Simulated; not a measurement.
Fractional charge and spin in the 6s shell of plutonium: the spin-up occupation runs from 0 to 1 and the spin-down occupation from 0 to 1; the fullest corner is Pu2+, [Xe] 4f14 5d10 5f(up 3, down 3) 6p6 6s(up 1, down 1). All-electron calculation, scalar-relativistic Kohn-Sham, PBE, spin-polarised, spherical densities, finite nucleus; Fermi nuclear charge, rms radius of each element as measured or else 0.836 A^(1/3) + 0.57 fm. Program: a radial shooting solver on a logarithmic mesh with Libxc functionals. Energy (eV) minus the two flat planes that join the four corners (they meet along the diagonal where the two added fractions sum to one electron); zero is where a piecewise linear energy would lie.

\begin{tabular}{lrrrrr}
down \ up & 0 & 0.25 & 0.5 & 0.75 & 1 \\ \hline
0 & 0.000 & -1.256 & -1.667 & -1.245 & 0.000 \\
0.25 & -1.256 & -1.615 & -1.141 & 0.154 & -1.174 \\
0.5 & -1.667 & -1.141 & 0.205 & -1.072 & -1.554 \\
0.75 & -1.245 & 0.154 & -1.072 & -1.504 & -1.158 \\
1 & 0.000 & -1.174 & -1.554 & -1.158 & 0.000 \\
\end{tabular}

Corners above the fullest one (they belong to Pu3+ and the next ion): (up 1, down 0) 68.338 eV, (up 0, down 1) 68.338 eV, (up 0, down 0) 150.40 eV. With half an added electron in each spin the energy lies 0.205 eV from the planes, and with half an added electron in spin up alone -1.667 eV. The planes are only a guide here: the flat-plane condition holds for ground states with one frontier orbital, while this shell lies below other occupied shells, so the corners above the fullest one are inner-hole states and not the ground states of those ions.

Cost: 15 timed runs behind this took 0.33 to 0.46 s of wall time each (median 0.34 s), on one thread (processor not recorded).
